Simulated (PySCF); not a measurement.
Compound: C₃H₁₂OSi₂.
SMILES with atom numbers: `[CH3:1][CH2:2][Si@H:3]([SiH3:4])[O:5][CH3:6]` (hydrogens: H7, H8, H9 on C1; H10, H11 on C2; H12 on Si3; H13, H14, H15 on Si4; H16, H17, H18 on C6)

The same species was optimised twice, with GFN2-xTB and with PBE0-D3(BJ)/def2-SVP (PySCF), and the same property calculations (PySCF, gas phase) were run on both structures.

| coordinate | GFN2-xTB | PBE0-D3(BJ)/def2-SVP | change |
| --- | --- | --- | --- |
| Si3–Si4 (Å) | 2.297 | 2.343 | +0.046 |
| Si3–O5 (Å) | 1.630 | 1.673 | +0.043 |
| C2–Si3 (Å) | 1.919 | 1.883 | -0.036 |
| O5–C6 (Å) | 1.396 | 1.399 | +0.003 |
| C1–C2 (Å) | 1.527 | 1.527 | 0.000 |
| Si3–O5–C6 (°) | 131.8 | 125.9 | -5.9 |
| Si4–Si3–O5 (°) | 100.3 | 105.1 | +4.8 |
| C2–Si3–Si4 (°) | 112.5 | 111.3 | -1.2 |
| C2–Si3–O5 (°) | 113.4 | 112.7 | -0.7 |
| C1–C2–Si3 (°) | 115.0 | 114.6 | -0.4 |
| C1–C2–Si3–Si4 (°) | 173 | 176 | +3 |
| C2–Si3–O5–C6 (°) | -72 | -84 | -12 |

Rotational constants: A = 2564, B = 1503, C = 1020 MHz (GFN2-xTB) against A = 2537, B = 1478, C = 1003 MHz (PBE0-D3(BJ)/def2-SVP). Point groups within 0.08 Å: C1 and C1.

On the GFN2-xTB structure: lowest singlet, TDDFT (eV) 6.67 [wB97X-D/def2-SVPD]; lowest triplet, Tamm–Dancoff (eV) 6.10 [wB97X-D/def2-SVPD]; isotropic polarisability (au) 97.0 [wB97X-D/def2-SVPD]; HOMO (eV) -9.37 [wB97X-D/def2-SVPD]; LUMO (eV) 1.77 [wB97X-D/def2-SVPD]; dipole (D) 1.74 [wB97X-D/def2-SVPD].

Problem. What do these properties become on the PBE0-D3(BJ)/def2-SVP structure?

Solution. 
```tsv
property	level	on GFN2-xTB	on PBE0-D3(BJ)/def2-SVP	change
lowest singlet, TDDFT (eV)	wB97X-D/def2-SVPD	6.67	6.59	-0.08
lowest triplet, Tamm–Dancoff (eV)	wB97X-D/def2-SVPD	6.10	5.99	-0.11
isotropic polarisability (au)	wB97X-D/def2-SVPD	97.0	99.3	+2.3
HOMO (eV)	wB97X-D/def2-SVPD	-9.37	-9.28	+0.09
LUMO (eV)	wB97X-D/def2-SVPD	1.77	1.84	+0.07
dipole (D)	wB97X-D/def2-SVPD	1.74	1.55	-0.19
energy, GFN2-xTB geometry as zero (kcal/mol)	wB97X-D/def2-SVPD	0.0	-4.5	-4.5
```

The heavy atoms differ by 0.095 Å rms after alignment. Among the bonds compared Si3–Si4 changes most (+0.046 Å). Changes are differences of the printed values. Neither structure is proved a minimum here.

Conformer computed: `[CH3:1][CH2:2][Si@H:3]([SiH3:4])[O:5][CH3:6]`: C1–C2–Si3–Si4 176°, C2–Si3–O5–C6 -84°.

wB97X-D is run here without its empirical dispersion term; that term would change no orbital, density or response property at a fixed geometry.

Wall time of the runs with 18 atoms in the input: TDDFT wB97X-D/def2-SVPD (2 runs), 88 s to 3.8 min each; PBE0-D3(BJ)/def2-SVP geometry optimisation, 3.7 min. They ran on one thread (processor not recorded). This isn't a like-for-like benchmark.
